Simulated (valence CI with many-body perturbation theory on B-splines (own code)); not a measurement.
The numbers below are computed, except where a source is named.
## Cn96+: input, log and results

Method: relativistic CI+MBPT: six valence electrons over a frozen Dirac-Fock core [Ne], a basis of 9 s, 9 p, 8 d, 6 f, 3 g, 1 h functions for each j, with the one-electron correlation potential Σ1 (screened to all orders), the two-electron term Σ2, the three-electron term Σ3, Breit, model QED; selected single and double excitations, second order for the rest, scaled by the run's own slope (own B-spline code, finite nucleus).

Command, and the settings that its task file holds:

```sh
python run_cv.py task.json out
```

```
atom Cn  Z=112  mass_number=285  rms_radius_fm=6.0716
core [Ne]
valence 3s2 3p4
avg = 1
basis = M
breit = 1
cap = 60000
capref = 1200
cscale = 1
de = 0.0
dress = 0
eps = 2e-08
extrap = 1
h = 0.27
hh = 1
l2 = 3
lcore = 6
maxit = 60
n2 = 5
natural = 1
nlev = 35
nno = [5, 5, 5, 4, 2, 1]
nroot = 26
nsp = [4, 4, 3, 2, 1, 0]
pt2 = 1
qed = 1
rpa = 1
s1 = 1
s2 = 1
s3 = 1
screen = 1
tol = 2e-05
whole = 1
```

It took 5.1 min on 1 thread of Intel(R) Xeon(R) Processor @ 2.30GHz, with other jobs on the host.

Log. The first blocks belong to the next ion, which gives the ionisation energy. Fields: 2J, parity (1 odd), roots, reference size, generating configurations, candidates as configurations/state functions, variational space P, stored matrix elements, Davidson steps; e2 is the range of second-order energies in hartree. The first line gives the box (bohr), its intervals, the orbitals and the steps of their self-consistent field. Window is the range of levels sought, series limit the energy at which the first omitted orbital would enter, core excitation an estimate of the first excitation out of the core, left out the lowest levels not solved, and shifts from estimates the range by which levels moved from their first estimate, all in cm⁻¹.

```
rmax 1.2 intervals 53 orbitals 63 references ['3s2 3p4', '3s2 3p3 3d', '3s 3p5', '3s2 3p2 3d2', '3s 3p4 3d'] scf 3 t 0.6
2J=3 par=1 roots 2 ref 33 generators 2 cand 6159/25898 P 1633/6000 nnz 5.1e+06 it 5
2J=3 par=1 roots 2 ref 33 generators 6 cand 15395/137124 P 3843/16865 nnz 3.6e+07 it 5
   second order: generators 10 cand 19298/203350 e2 -0.00010 -0.00005
reference levels 606, estimated 207, window 29907930 1/cm; series limit 97814788, core excitation 146996602
2J=4 par=0 roots 12 ref 47 generators 11 cand 34563/597249 P 2054/12000 nnz 1.1e+07 it 10
2J=4 par=0 roots 12 ref 47 generators 16 cand 40171/793968 P 7214/59999 nnz 1.8e+08 it 10
   second order: generators 34 cand 61483/1280052 e2 -0.02217 -0.00223
2J=0 par=0 roots 5 ref 18 generators 7 cand 25302/123665 P 4705/12000 nnz 7.5e+06 it 5
2J=0 par=0 roots 5 ref 18 generators 9 cand 26400/122757 P 12291/40239 nnz 7.6e+07 it 6
   second order: generators 25 cand 37908/225104 e2 -0.00017 -0.00003
2J=4 par=1 roots 7 ref 102 generators 7 cand 26613/471203 P 1862/11997 nnz 1.3e+07 it 7
2J=4 par=1 roots 7 ref 102 generators 13 cand 38480/774910 P 6118/54887 nnz 1.9e+08 it 7
   second order: generators 21 cand 42037/924291 e2 -0.00705 -0.00225
2J=6 par=1 roots 6 ref 95 generators 6 cand 24045/511127 P 1835/11987 nnz 1.3e+07 it 5
2J=6 par=1 roots 6 ref 95 generators 11 cand 35117/889537 P 5513/53304 nnz 1.9e+08 it 6
   second order: generators 17 cand 39164/1030438 e2 -0.00494 -0.00321
2J=2 par=1 roots 7 ref 81 generators 7 cand 25905/329378 P 2317/11985 nnz 1.1e+07 it 7
2J=2 par=1 roots 7 ref 81 generators 14 cand 37022/520201 P 7951/58655 nnz 2.1e+08 it 7
   second order: generators 22 cand 37548/602320 e2 -0.00294 -0.00090
2J=0 par=1 roots 3 ref 31 generators 5 cand 21346/114052 P 4021/11998 nnz 9.7e+06 it 5
2J=0 par=1 roots 3 ref 31 generators 11 cand 29787/174947 P 9512/35916 nnz 8.1e+07 it 5
   second order: generators 15 cand 30007/180452 e2 -0.00015 -0.00004
2J=8 par=1 roots 4 ref 68 generators 4 cand 19924/427836 P 1834/11970 nnz 1.3e+07 it 5
2J=8 par=1 roots 4 ref 68 generators 9 cand 30907/771861 P 5249/53014 nnz 2.1e+08 it 5
   second order: generators 13 cand 33641/938058 e2 -0.00361 -0.00198
2J=6 par=0 roots 6 ref 35 generators 6 cand 28369/635885 P 1610/11983 nnz 1.3e+07 it 5
2J=6 par=0 roots 6 ref 35 generators 10 cand 36094/850202 P 5192/54862 nnz 1.8e+08 it 8
   second order: generators 22 cand 56427/1336815 e2 -0.01761 -0.00489
2J=8 par=0 roots 5 ref 26 generators 7 cand 28643/610375 P 2176/11973 nnz 1e+07 it 5
2J=8 par=0 roots 5 ref 26 generators 9 cand 31314/704184 P 6706/59949 nnz 1.9e+08 it 5
   second order: generators 21 cand 50262/1240043 e2 -0.00892 -0.00255
2J=2 par=0 roots 9 ref 32 generators 8 cand 32776/411954 P 2017/11999 nnz 1.1e+07 it 8
2J=2 par=0 roots 9 ref 32 generators 12 cand 38440/576329 P 7451/59237 nnz 1.9e+08 it 9
   second order: generators 25 cand 53928/802362 e2 -0.00973 -0.00160
2J=10 par=1 roots 1 ref 38 generators 2 cand 15042/314560 P 1711/11998 nnz 1.6e+07 it 5
2J=10 par=1 roots 1 ref 38 generators 2 cand 13825/305098 P 4429/48558 nnz 2.7e+08 it 5
   second order: generators 8 cand 27736/715124 e2 -0.00033 -0.00033
left out: unestimated 34078378, estimated 31894284, shifts from estimates -264 to 191
operators 0.5
```

The Davidson iterations converged.

No measured spectrum was set against this ion. As an estimate, large intervals hold to a few tenths of a per cent, small ones and those within an open d or f shell to about a per cent. Among the levels kept, up to 1700 cm⁻¹ of a level comes from second order outside the variational space, and about a tenth of that is noise between levels of different J, which matters for small intervals. The start configuration was taken from a lighter ion of the sequence.

```
Valence energy                            : -4096.357 hartree
Ionisation energy                         : 15919 eV
Reference configurations for the orbitals : 3s2 3p4, 3s2 3p3 3d, 3s 3p5, 3s2 3p2 3d2, 3s 3p4 3d
Radial orbitals                           : 63
Box radius                                : 1.181 bohr
Largest variational space                 : 59999
Lowest levels                             : (3s^2 3p1/2^2 3p3/2^2) J=2 0.0, (3s^2 3p1/2^2 3p3/2^2) J=0 34.4, (3s^2 3p1/2^2 3p3/2 3d3/2) J=2 406.2, (3s^2 3p1/2^2 3p3/2 3d3/2) J=3 420.9, (3s^2 3p1/2^2 3p3/2 3d3/2) J=1 422.3, (3s^2 3p1/2^2 3p3/2 3d3/2) J=0 423.3, (3s^2 3p1/2^2 3d3/2^2) J=2 830.5, (3s^2 3p1/2^2 3d3/2^2) J=0 876.3, (3s^2 3p1/2^2 3p3/2 3d5/2) J=4 949.4, (3s^2 3p1/2^2 3p3/2 3d5/2) J=2 966.3, (3s^2 3p1/2^2 3p3/2 3d5/2) J=3 994.4, (3s^2 3p1/2^2 3p3/2 3d5/2) J=1 1015.5, (3s^2 3p1/2^2 3d3/2 3d5/2) J=3 1384.6, (3s^2 3p1/2^2 3d3/2 3d5/2) J=2 1402.8 eV
```

Levels are named by their leading jj configuration (3d3/2^4 stands for four electrons in 3d with j = 3/2), which in mixed levels can hold well under half, so a name can repeat and another be missing.
